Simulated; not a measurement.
Start from `C#CSC` and change one atom or group to get `CSC#C[SeH]`.

PBE0-D4/def2-TZVP geometries, multiplicity 1. Each molecule was computed in one conformer, which needn't be the lowest.

Scalar relativity is left out up to krypton.

```tsv
property	`C#CSC`
HOMO–LUMO gap (PBE/def2-TZVPP) / eV	4.21
LUMO energy (B3LYP/def2-TZVPP) / eV	-0.43
size of the dipole moment (PBE/def2-TZVPP) / D	1.60
HOMO energy (PBE/def2-TZVPP) / eV	-5.40
LUMO energy (PBE/def2-TZVPP) / eV	-1.18
HOMO–LUMO gap (PBE0/def2-TZVPP) / eV	6.32
```

Question: Give the same properties after the change, and the shifts. (Best estimate.)

Answer: Computed: 
```csv
property,`CSC#C[SeH]`,shift
HOMO–LUMO gap (PBE/def2-TZVPP) / eV,4.25,0.04
LUMO energy (B3LYP/def2-TZVPP) / eV,-0.54,-0.11
size of the dipole moment (PBE/def2-TZVPP) / D,1.57,-0.03
HOMO energy (PBE/def2-TZVPP) / eV,-5.43,-0.03
LUMO energy (PBE/def2-TZVPP) / eV,-1.18,0.00
HOMO–LUMO gap (PBE0/def2-TZVPP) / eV,6.24,-0.08
```

The zero-point energy changes by -2.4 kJ/mol with +3 modes. Dipoles are sizes alone; their direction can turn.

B3LYP here is the variant with VWN-RPA as its local correlation; programs differ in this.

Spin–orbit coupling is left out; it splits and shifts lone-pair levels of the heavy atoms by tenths of an eV.

Positive LUMOs are unbound, so they and the gaps depend on the basis.

Wall-clock times of runs on species here (8 to 9 atoms): PBE0-D4/def2-TZVPP single point (2 runs), 2.4 to 3.3 s each; PBE0-D4/def2-TZVP relaxation (2 runs), 19 to 37 s each; PBE0-D4/def2-TZVP vibrational analysis (2 runs), 93 s to 2.4 min each. They ran on 2 to 4 threads of Arm Neoverse V1 (where recorded). Some hosts were shared with other jobs. The program was a development build.
